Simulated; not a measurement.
Compare A (`BC(=C)CC`) with its isomer B (`C=C(C)BC`).

Isolated molecules relaxed with PBE0-D4/def2-TZVP; ΔE leaves out vibrations. CCSD(T)/CBS adds triple-zeta CCSD(T) − MP2 to the extrapolated MP2 energy (def2 sets, frozen cores). DFT in def2-TZVPP. B3LYP here is the variant with VWN-RPA as its local correlation; programs differ in this. One conformer a species, not always the lowest.

A:

```xyz
14

B    -0.344   -1.500   -0.979
C    -0.491   -0.497    0.180
C    -0.861   -0.981    1.376
C    -0.247    0.974   -0.022
C     1.219    1.276   -0.306
H    -0.099   -1.137   -2.095
H    -0.495   -2.669   -0.767
H    -1.025   -0.338    2.240
H    -1.020   -2.044    1.523
H    -0.850    1.322   -0.868
H    -0.579    1.538    0.856
H     1.848    0.984    0.539
H     1.375    2.341   -0.492
H     1.568    0.728   -1.185
```

B:

Z-matrix (Å, degrees):
```
C
C 1 1.501
H 1 1.094 2 111.0
H 1 1.094 2 111.0 3 -118.0
H 1 1.093 2 112.1 3 121.0
B 2 1.551 1 121.6 3 59.2
C 2 1.340 1 121.0 3 -120.8
C 6 1.559 2 124.7 1 0.6
H 6 1.203 2 116.8 1 179.6
H 7 1.085 2 120.8 1 -180.0
H 7 1.089 2 122.5 1 0.1
H 8 1.099 6 108.1 2 114.2
H 8 1.092 6 115.9 2 -6.9
H 8 1.096 6 110.9 2 -131.8
```

Question: Which isomer does CCSD(T)/CBS put lower? Give the gap. (An estimate is asked.)

Answer: Computed: B, by 50.5 kJ/mol.

Question: Give E(B) − E(A) in kJ/mol with B2PLYP, B3LYP-D4, CCSD(T)/def2-TZVPP, CCSD/def2-TZVPP, PBE0-D4, ωB97M-V, MP2/def2-TZVPP. (Best estimate.)

Answer: Computed: B2PLYP -52.2, B3LYP-D4 -52.9, CCSD(T)/def2-TZVPP -49.6, CCSD/def2-TZVPP -49.5, PBE0-D4 -55.1, ωB97M-V -53.6, MP2/def2-TZVPP -49.6. None reverses the order clearly.

Largest T1 diagnostic: 0.010.

In def2-TZVPP, CCSD(T) changes the Hartree–Fock value by −3.3 kJ/mol (the triples alone add −0.0 kJ/mol) and MP2 changes it by −3.3 kJ/mol.

Wall-clock times of runs on species here (14 atoms): PBE0-D4/def2-TZVPP single point (2 runs), 2.5 to 3.1 s each; B3LYP-D4/def2-TZVPP single point (2 runs), 4.4 to 5.5 s each; wB97M-V/def2-TZVPP single point (2 runs), 11 to 12 s each; PBE0-D4/def2-TZVP relaxation (2 runs), 35 to 55 s each; CCSD(T)/def2-TZVPP single point (2 runs), 3 to 3.5 min each. They ran on 4 threads of Arm Neoverse V1 or Arm Neoverse V2. The hosts were shared, and the program was a development build.
